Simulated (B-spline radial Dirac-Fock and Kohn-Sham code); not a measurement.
**Binding energies of Po at several levels of theory**

System: neutral polonium in the configuration [Xe] 4f14 5d10 6s2 6p4.

The density-functional columns are spherical, spin-unpolarised Dirac-Kohn-Sham results without Breit or QED terms: −ε is minus the orbital energy of the initial state and ΔSCF the difference of two total energies, and "half-occupied" is minus the orbital energy with half an electron removed (Slater transition state). The reference in the last column comes from Dirac-Fock energy differences between relaxed states, corrected for Breit and QED terms. All numbers are from an atomic code on a B-spline grid, in eV; a selection of levels is shown. For the 1s level of heavy atoms much of the gap between ΔSCF and the reference is the Breit and QED part, -536.4 eV here; for other levels the error of the functional can be larger.

| level | PBE −ε | PBE ΔSCF | PBE0 −ε | LDA −ε | LDA half-occupied | Dirac-Fock |
| --- | --- | --- | --- | --- | --- | --- |
| K | 93034.8 | 93702.7 | 93210.4 | 92963.1 | 93630.0 | 93102.1 |
| L1 | 16776.9 | 16901.0 | 16850.9 | 16765.8 | 16890.1 | 16941.8 |
| L2 | 16134.8 | 16296.7 | 16196.4 | 16129.4 | 16291.3 | 16245.5 |
| L3 | 13678.7 | 13810.6 | 13739.3 | 13675.9 | 13807.8 | 13817.4 |
| M1 | 4071.1 | 4107.7 | 4108.1 | 4068.1 | 4104.7 | 4168.9 |
| M2 | 3778.7 | 3818.4 | 3811.0 | 3777.4 | 3817.1 | 3857.2 |
| M3 | 3226.9 | 3261.7 | 3257.3 | 3226.3 | 3261.2 | 3306.1 |
| M4 | 2746.2 | 2788.5 | 2771.1 | 2746.3 | 2788.6 | 2802.8 |
| M5 | 2629.6 | 2670.3 | 2654.4 | 2629.8 | 2670.4 | 2688.3 |
| N1 | 946.6 | 963.0 | 965.8 | 945.0 | 961.4 | 1002.7 |
| N2 | 818.4 | 834.8 | 835.5 | 817.7 | 834.0 | 866.2 |
| N3 | 681.6 | 696.7 | 697.6 | 680.7 | 695.9 | 728.5 |
| N4 | 472.8 | 487.9 | 485.5 | 472.6 | 487.7 | 506.9 |
| N5 | 447.2 | 462.0 | 459.7 | 447.1 | 461.8 | 481.2 |
| N6 | 175.7 | 190.5 | 183.3 | 176.1 | 190.7 | 190.8 |
| N7 | 169.8 | 184.3 | 177.3 | 170.1 | 184.6 | 185.0 |
| O1 | 171.1 | 179.5 | 178.1 | 171.3 | 179.7 | 191.0 |
| O2 | 125.9 | 134.0 | 131.6 | 126.2 | 134.3 | 141.1 |
| O4 | 35.10 | 41.69 | 37.97 | 35.23 | 41.77 | 41.12 |
| O5 | 31.66 | 38.09 | 34.47 | 31.77 | 38.15 | 37.68 |
| P1 | 16.78 | 21.23 | 18.49 | 17.07 | 21.49 | 21.03 |
| P2,3 | 5.79 | 9.39 | 6.24 | 5.99 | 9.57 | 8.58 |

Question: Order the estimates of the K (1s) level by their distance from the Dirac-Fock value, nearest first.
A. PBE −ε
B. PBE0 −ε
C. PBE ΔSCF
D. LDA half-occupied
E. LDA −ε

Answer: A (67.3 eV), B (108.2 eV), E (139.0 eV), D (527.9 eV), C (600.6 eV).

An eigenvalue near the reference for a deep level is a cancellation of errors: it lacks relaxation, carries self-interaction and omits Breit and QED terms.

Values without a named source are computed, but for edge energies of neutral atoms, which are taken from tables.
